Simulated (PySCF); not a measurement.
## ECD: SMILES C(=O)[C@@]12CCC[C@@H]1C2, C7H10O

Cartesian coordinates in Å; atom numbers follow the order of the lines, from 1:
```xyz
18

O     2.253   -1.820    1.062
C     2.049   -0.752    0.545
C     0.778   -0.311   -0.027
C    -0.411   -1.252    0.002
C    -1.644   -0.348   -0.119
C    -1.226    1.004    0.475
C     0.262    1.101    0.230
C     0.782    0.744   -1.115
H     2.855    0.009    0.471
H    -0.366   -1.992   -0.796
H    -0.403   -1.785    0.954
H    -1.918   -0.225   -1.167
H    -2.505   -0.767    0.398
H    -1.410    1.023    1.551
H    -1.772    1.833    0.023
H     0.828    1.787    0.844
H     1.741    1.144   -1.406
H     0.096    0.613   -1.936
```

The calculation used PySCF 2.14.0, TDDFT wB97X-D/def2-SVPD circular dichroism and optical rotation, one conformer, gas phase. Geometry: GFN2-xTB.

The molecule is flexible and this is one conformer; a measurement averages over conformers. Singlets 7 and 8 lie within 0.01 eV of each other, so their separate moments and overlaps can depend on how they mix.

(1) Assign R or S to each stereocentre.

(2) List the lowest 16 singlet excitations with oscillator and rotatory strengths.

Answers

(1) C3 R, C7 R.

(2) Rotatory strengths R in 10⁻⁴⁰ esu² cm², velocity form and length form (origin at the centre of mass); f in length form.
```tsv
state	E (eV)	λ (nm)	f	R (velocity)	R (length)	main
1	4.46	278	0.0003	+5.1	+4.9	HOMO→LUMO 0.94
2	6.90	180	0.246	-30.0	-29.9	HOMO−1→LUMO 0.91
3	7.33	169	0.005	+3.7	+3.5	HOMO−2→LUMO 0.94
4	7.58	164	0.049	-9.5	-9.7	HOMO→LUMO+1 0.46, HOMO→LUMO+2 0.26
5	8.23	151	0.011	-4.4	-4.4	HOMO−1→LUMO+1 0.68, HOMO→LUMO+1 0.09
6	8.37	148	0.072	-4.0	-4.2	HOMO→LUMO+4 0.35, HOMO→LUMO+5 0.25
7	8.50	146	0.016	-20.4	-20.3	HOMO→LUMO+3 0.31, HOMO−4→LUMO 0.25
8	8.51	146	0.018	+7.5	+7.3	HOMO→LUMO+3 0.27, HOMO−1→LUMO+1 0.18
9	8.57	145	0.002	+6.8	+6.3	HOMO−4→LUMO 0.46, HOMO−6→LUMO 0.10
10	8.74	142	0.001	+3.7	+3.1	HOMO−1→LUMO+3 0.35, HOMO−1→LUMO+2 0.34
11	8.87	140	0.034	+5.4	+5.5	HOMO−3→LUMO 0.60, HOMO−2→LUMO+1 0.13
12	8.91	139	0.010	-3.9	-4.3	HOMO−3→LUMO 0.25, HOMO−2→LUMO+1 0.20
13	9.01	138	0.030	-4.3	-5.3	HOMO−1→LUMO+3 0.36, HOMO−2→LUMO+1 0.19
14	9.07	137	0.016	+4.8	+5.4	HOMO−1→LUMO+4 0.56, HOMO−5→LUMO 0.15
15	9.11	136	0.009	+11.9	+11.9	HOMO−5→LUMO 0.77
16	9.15	135	0.009	+2.2	+2.3	HOMO−6→LUMO 0.50, HOMO−4→LUMO 0.16
```

Among the states computed, the strongest CD band (largest |R|) is state 2. The largest dissymmetry factor in size, g = 4R/(D+G), with D and G the electric and magnetic dipole strengths, is +0.095 for state 1 (velocity form, f = 0.0004), among bands with |R| over 0.5. The mirror image has the same energies and oscillator strengths and all R with the opposite sign.

Time and hardware: the PySCF run behind this (18 atoms in its input) took 2.2 min on one thread of Arm Neoverse V2, with a peak memory of 1.1 GiB. The host was shared, so the time is rough.
